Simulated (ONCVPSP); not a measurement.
## Cs: ONCV pseudisation with PBE, fully relativistic reference atom.

ONCVPSP 4.0.1 input, shortened (lines: element, Z, core and valence counts, functional; n l f; lmax; l rc ep ncon nbas qcut; lloc lpopt rc5 dvloc0; l nproj debl; icmod fcfact rcfact), PBE, fully relativistic:

```
  Cs 55.00   11    1        4      upf
    1    0    2.00
    2    0    2.00
    2    1    6.00
    3    0    2.00
    3    1    6.00
    3    2   10.00
    4    0    2.00
    4    1    6.00
    4    2   10.00
    5    0    2.00
    5    1    6.00
    5    2    1.00
    2
    0    4.25    0.14    4    9    1.50
    1    4.25    0.25    4    7    1.60
    2    4.00    0.00    4    8    2.20
    4    5    2.55    2.00
    0    3    1.40
    1    1    1.80
    2    2    3.20
    1    0.35    0.00
```

Open shells are filled in proportion to 2j + 1.

In the s channel the program set the typed energies aside and used 0.050, 1.450, 2.850 Ha.

All-electron outer shells of the reference configuration (PBE, scalar-relativistic, ld1.x):

```json
{"shell": "5d", "level (eV)": "-0.58", "outermost node (bohr)": "1.06", "outermost maximum (bohr)": "3.46"}
```

Estimate the cutoffs (Ha) at which the residual kinetic energy of the hardest occupied pseudo-wave falls to 1 and 0.1 mHa per electron.

2.8 Ha and 12 Ha. The cutoffs count occupied waves only; projector 3 of the s channel, the hardest unoccupied one, needs 19 Ha at the loose tolerance.

What does a ghost test show?

No bound ghost flagged but for a GHOST(-) flag that falls on a real empty level of the atom; GHOST(+) flagged for p3/2 at 14.1 eV, s at 74.9 eV, d5/2 at 89.8 eV, d3/2 at 90.0 eV.

Its largest configuration-test error is +23 meV (5d0 6s1). 1 of 4 tests not solved or not reliable.

The ONCVPSP run behind this took 7.6 s of wall time on one thread (processor not recorded).
